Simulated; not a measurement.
Species: Th2+. Configuration: [Rn] 5f1 6d1. Calculated with a radial shooting solver on a logarithmic mesh with Libxc functionals: scalar-relativistic Kohn-Sham, LDA (Slater exchange, Perdew-Wang correlation), spin-polarised, spherical densities, finite nucleus; open shells are filled with parallel spins first (spin-orbit coupling, left out, can overturn this in heavy ions); Fermi nuclear charge, rms radius 5.7848 fm; hard spherical wall at 8 bohr.

Unscreened Slater integrals over Kohn-Sham orbitals (eV). They are taken over the spin-up orbitals. Empty in this configuration: 7s.

integral,value
"F0(5f,5f)",15.121
"F2(5f,5f)",7.3004
"F4(5f,5f)",4.6734
"F6(5f,5f)",3.3955
"F0(5f,6d)",10.272
"F2(5f,6d)",3.9190
"F4(5f,6d)",2.2413
"G1(5f,6d)",2.9661
"G3(5f,6d)",2.0913
"G5(5f,6d)",1.5401
"F0(5f,6p)",13.663
"F2(5f,6p)",6.5067
"G2(5f,6p)",5.0308
"G4(5f,6p)",3.5866
"F0(5f,6s)",15.371
"G3(5f,6s)",5.3046
"F0(5f,7s)",8.3986
"G3(5f,7s)",0.87484
"F0(6d,6d)",8.6646
"F2(6d,6d)",4.6659
"F4(6d,6d)",3.1291
"F0(6d,6p)",10.050
"F2(6d,6p)",4.7515
"G1(6d,6p)",5.0582
"G3(6d,6p)",3.1869
"F0(6d,6s)",10.471
"G2(6d,6s)",2.4243
"F0(6d,7s)",7.5278
"G2(6d,7s)",2.8853
"F0(6p,6p)",12.899
"F2(6p,6p)",7.0560
"F0(6p,6s)",14.066
"G1(6p,6s)",8.7968
"F0(6p,7s)",8.2411
"G1(6p,7s)",0.94815
"F0(6s,6s)",15.791
"F0(6s,7s)",8.4759
"G0(6s,7s)",0.42120
"F0(7s,7s)",6.8910

Derived for the open shells (J is the average intra-shell exchange parameter used in DFT+U). 5f: F4/F2 = 0.640, F6/F2 = 0.465, J = (286 F2 + 195 F4 + 250 F6)/6435 = 0.5980 eV. 6d: Racah B = F2/49 - 5 F4/441 = 0.05975 eV, C = 35 F4/441 = 0.2483 eV, C/B = 4.16, F4/F2 = 0.671, J = (F2 + F4)/14 = 0.5568 eV.

Cost: the calculation behind this took 0.35 s on one thread (processor not recorded).
